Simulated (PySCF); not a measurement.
## Computed data sheet: `Cc1cnpc(C)c1`

C6H8NP.
Numbering: `[CH3:1][c:2]1[cH:3][n:4][p:5][c:6]([CH3:7])[cH:8]1` (hydrogens: H9, H10, H11 on C1; H12 on C3; H13, H14, H15 on C7; H16 on C8)

Some functional groups and rings: pyridine-type ring nitrogen.

From PBE0-D3(BJ)/def2-SVP geometry optimisation, gas phase (PySCF):

| Property | Result |
| --- | --- |
| Rotational constants A, B, C | 2.774, 1.560, 1.011 GHz |

PBE0/def2-SVPD ground state and vertical TDDFT (core frozen in the response) (PySCF):

| Property | Result |
| --- | --- |
| Dipole moment | 3.55 D |
| HOMO energy | -6.95 eV |
| LUMO energy | -1.66 eV |
| HOMO–LUMO gap | 5.29 eV |
| Lowest singlet excitation | 3.78 eV (328 nm, f = 0.004) |
| Strongest line among the 6 lowest singlet transitions | S5 at 5.10 eV (243 nm, f = 0.122) |
| Static isotropic polarisability | 103.3 au |
| Electronic spatial extent ⟨r²⟩ about the centre of nuclear charge | 1161 bohr² |

Monoisotopic mass from the formula: 125.0394 u.

The rotational constants make it an asymmetric top with κ = (2B − A − C)/(A − C) = -0.38, nearer the prolate limit (−1). The 6 singlets span 3.78 to 5.57 eV, and their oscillator strengths add up to 0.25. The largest Löwdin shares of the LUMO are 0.33 on P5, 0.18 on N4, 0.15 on C2 and 0.12 on C6. S1 lies 1.51 eV below the HOMO–LUMO gap; its leading configuration is HOMO−1→LUMO, weight 0.96. The dipole equals about 11.8 × 10⁻³⁰ C·m (1 D = 3.33564 × 10⁻³⁰ C·m).

Wall time of the runs with 16 atoms in the input: TDDFT PBE0/def2-SVPD, 44 s; PBE0-D3(BJ)/def2-SVP geometry optimisation, 63 s. They ran on one thread of Arm Neoverse V2. Each time covers all that its run computed. The hosts were shared with other jobs, which can slow a run.
